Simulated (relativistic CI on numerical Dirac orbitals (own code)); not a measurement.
**Level scheme of Ts17+**

These numbers are calculated, not measured: Dirac-Coulomb-Breit CI, orbitals from a KLI potential per configuration, a model potential for QED, unscaled Slater integrals (own radial code, finite nucleus).

Configurations in the expansion (outside the closed core [Xe] 4f14 5d10): 5f14 6s2 6p6, 5f14 6s2 6p5 6d, 5f14 6s2 6p5 6f, 5f14 6s 6p6 6d, 5f13 6s2 6p6 5g, 5f14 6s2 6p5 7s, 5f13 6s2 6p6 6d, 5f14 6s2 6p5 6g, 5f14 6s 6p6 6f, 5f14 6s2 6p5 5g, 5f14 6s2 6p5 7p, 5f13 6s2 6p6 7s, 5f14 6s 6p6 6g, 5f13 6s2 6p6 7p, 5f14 6s2 6p5 7d, 5f13 6s2 6p6 6f, 5f14 6s2 6p5 8s, 5f14 6s 6p6 7s, 5f14 6p6 6d2, 5f14 6p5 6d3, 5f14 6p5 6d2 6f, 5f13 6p6 5g 6d2, 5f14 6p5 6d2 7s, 5f13 6p6 6d3. Double excitations out of closed p, d and f shells are left out; levels of such configurations are missing from the list, as are those of other unlisted configurations, and high levels can miss mixing partners. These lack a partner that the ground configuration has and come out too high: 5f14 6s2 6p5 6g, 5f14 6s2 6p5 5g, 5f14 6s2 6p5 7p, 5f13 6s2 6p6 7s, 5f13 6s2 6p6 7p.

```tsv
No.	Configuration	Term	J	E (cm⁻¹)	%	Landé g	Lifetime (s)	jj configuration (%)
1	5f14 6s2 6p6	1S	0	0	100			closed (100)
2	5f14 6s2 6p5 6d	3P°	0	504389	100			6p3/2^3 6d3/2 (100)
3	5f14 6s2 6p5 6d	3P°	1	521314	72	1.219	6.78e-10	6p3/2^3 6d3/2 (94)
4	5f14 6s2 6p5 6d	3F°	3	531801	56	1.073	9.49e-02	6p3/2^3 6d3/2 (100)
5	5f14 6s2 6p5 6d	3D°	2	536514	55	1.088	2.61e-02	6p3/2^3 6d3/2 (99)
6	5f14 6s2 6p5 6d	3F°	4	593853	100	1.249	3.74e-04	6p3/2^3 6d5/2 (100)
7	5f14 6s2 6p5 6d	1D°	2	602598	49	1.193	1.63e-04	6p3/2^3 6d5/2 (99)
8	5f14 6s2 6p5 6d	3D°	3	620874	69	1.230	1.50e-04	6p3/2^3 6d5/2 (100)
9	5f14 6s2 6p5 6d	1P°	1	666905	58	0.944	3.01e-12	6p3/2^3 6d5/2 (91)
10	5f14 6s2 6p5 7s	3P°	2	875395	100	1.499	1.52e-06	6p3/2^3 7s (100)
11	5f14 6s2 6p5 7s	1P°	1	888273	65	1.167	3.56e-12	6p3/2^3 7s (99)
12	5f14 6s2 6p5 7p	3P	1	1047633	49	1.525	7.22e-12	6p3/2^3 7p1/2 (100)
13	5f14 6s2 6p5 7p	3D	2	1051476	50	1.163	7.45e-12	6p3/2^3 7p1/2 (100)
14	5f13 6s2 6p6 6d	3P°	2	1064429	67	1.367	3.01e-06	5f7/2^7 6d3/2 (98)
15	5f13 6s2 6p6 6d	3H°	5	1073017	51	1.032	6.89e-06	5f7/2^7 6d3/2 (99)
16	5f13 6s2 6p6 6d	3F°	3	1081841	43	1.152	3.46e-06	5f7/2^7 6d3/2 (99)
17	5f13 6s2 6p6 6d	3G°	4	1086576	44	1.072	3.91e-06	5f7/2^7 6d3/2 (99)
18	5f14 6s2 6p5 5g	3F°	2	1134827	59	0.724	7.40e-07	6p3/2^3 5g7/2 (59)
19	5f13 6s2 6p6 6d	3H°	6	1140202	73	1.165	2.14e-05	5f7/2^7 6d5/2 (73)
20	5f13 6s2 6p6 6d	3P°	1	1142015	62	1.115	2.46e-09	5f5/2^5 5f7/2^8 6d3/2 (53)
21	5f13 6s2 6p6 6d	3H°	4	1145078	83	0.850	2.37e-05	5f5/2^5 5f7/2^8 6d3/2 (92)
22	5f13 6s2 6p6 6d	1D°	2	1150638	45	1.084	1.63e-06	5f7/2^7 6d5/2 (92)
23	5f14 6s2 6p5 5g	3F°	3	1154769	54	1.073	6.56e-07	6p3/2^3 5g9/2 (39)
24	5f13 6s2 6p6 6d	1D°	2	1155955	39	0.822	9.07e-07	5f5/2^5 5f7/2^8 6d3/2 (73)
25	5f14 6s2 6p5 5g	3H°	5	1160150	50	1.030	3.64e-07	6p3/2^3 5g7/2 (94)
26	5f13 6s2 6p6 6d	3F°	4	1160444	50	1.135	2.95e-06	5f7/2^7 6d5/2 (86)
27	5f13 6s2 6p6 6d	3G°	3	1162048	43	0.991	1.11e-06	5f5/2^5 5f7/2^8 6d3/2 (40)
28	5f13 6s2 6p6 6d	1F°	3	1162918	57	0.948	2.21e-06	5f5/2^5 5f7/2^8 6d3/2 (50)
29	5f13 6s2 6p6 6d	3G°	5	1163728	75	1.155	2.57e-06	5f7/2^7 6d5/2 (93)
30	5f14 6s2 6p5 5g	3H°	6	1165487	73	1.165	4.75e-07	6p3/2^3 5g9/2 (73)
```

Energies count from the lowest computed level; ° marks odd parity; lifetimes are radiative, by E1, M1, E2, M2, E3 decay to levels of this space only; some are left blank where a channel outside the calculation adds to the decay or the decay crosses a small, uncertain gap. Filled j subshells are mostly left out of the jj labels.

The mean weight of the leading LS term, summed over parents, in these 30 levels is 63 %, and that of the leading jj configuration (from the same eigenvectors) 86 %, so jj coupling describes them better and the LS labels are nominal.

At this charge energies of transitions that change n are usually good to better than 1 %, and those within a shell (Δn = 0) to a few per cent.

LS names give the leading component of a level, which can be under half, so a name can repeat, a term be missing and a line seem to break the LS rules.

Run time: the calculation behind this took 4.6 s (wall time) on one thread of Intel Xeon Platinum 8375C (Ice Lake). The host was shared, so the time is rough.
